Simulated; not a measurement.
Exchange energies: the exact (Fock) value of the Kohn-Sham orbitals and density-functional approximations, as 100 (|E| - |E exact|)/|E exact|, negative where the magnitude is too small. Species: Og [Rn] 5f14 6d10 7s2 7p6; Cr [Ar] 3d5 4s1; Tc2+ [Kr] 4d5. Method: non-relativistic Kohn-Sham, r2SCAN, spin-polarised, spherical densities, point nucleus; meta-GGA in the generalised Kohn-Sham scheme; computed with a radial shooting solver on a logarithmic mesh with Libxc functionals. Every spin shell is full or empty, so the densities are truly spherical. Functionals are evaluated on that one density, not self-consistently.

| functional | Og | Cr | Tc2+ |
|---|---|---|---|
| exact (hartree) | -645.786 | -47.6742 | -124.104 |
| LDA | -3.23 | -6.46 | -5.22 |
| PBE | -0.37 | -0.20 | -0.47 |
| revPBE | -0.31 | +0.09 | -0.31 |
| RPBE | -0.28 | +0.19 | -0.24 |
| PW91 | -0.01 | +0.24 | -0.04 |
| PW86 | -0.55 | +0.58 | -0.14 |
| AM05 | -3.10 | -5.77 | -4.82 |
| r2SCAN | -0.30 | +0.22 | -0.08 |
| MS2 | -0.72 | +0.08 | -0.55 |
| TASK | -1.61 | -2.63 | -2.33 |

Run times: 3 timed runs behind this took 0.23 to 0.91 s of wall time each, on one thread (processor not recorded).
